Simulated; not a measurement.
`C[Si]SC` and `CS[Si]O[SiH3]` differ in one atom or group.

PBE0-D4/def2-TZVP geometries, multiplicity 1. Each molecule was computed in one conformer, which needn't be the lowest.

```tsv
property	`C[Si]SC`
HOMO–LUMO gap (B3LYP/def2-TZVPP) / eV	4.12
HOMO energy (PBE0/def2-TZVPP) / eV	-6.29
LUMO energy (B3LYP/def2-TZVPP) / eV	-1.99
LUMO energy (PBE0/def2-TZVPP) / eV	-1.83
LUMO energy (ωB97M-V/def2-TZVPP) / eV	0.10
HOMO–LUMO gap (ωB97M-V/def2-TZVPP) / eV	8.44
```

What does the change do to each property? (Best estimate.)

The program gave:
```tsv
property	`CS[Si]O[SiH3]`	shift
HOMO–LUMO gap (B3LYP/def2-TZVPP) / eV	4.73	0.61
HOMO energy (PBE0/def2-TZVPP) / eV	-6.70	-0.41
LUMO energy (B3LYP/def2-TZVPP) / eV	-1.78	0.21
LUMO energy (PBE0/def2-TZVPP) / eV	-1.62	0.21
LUMO energy (ωB97M-V/def2-TZVPP) / eV	0.32	0.22
HOMO–LUMO gap (ωB97M-V/def2-TZVPP) / eV	9.09	0.65
```

With PBE0 the HOMO falls by 0.41 eV and the LUMO rises by 0.21 eV, so the gap widens by about 0.62 eV. PBE moves the HOMO by -0.38 eV and ωB97M-V by -0.43 eV.

B3LYP here is the variant with VWN-RPA as its local correlation; programs differ in this.

Positive LUMOs are unbound, so they and the gaps depend on the basis.

Wall times of runs on species here (10 to 11 atoms): PBE0-D4/def2-TZVPP single point (2 runs), 2.9 to 3.9 s each on 2 to 4 threads; PBE0-D4/def2-TZVP vibrational analysis, 2.1 min on 4 threads. They ran on AMD EPYC 7R13 or Intel Xeon Platinum 8488C. The hosts were shared, and the program was a development build.
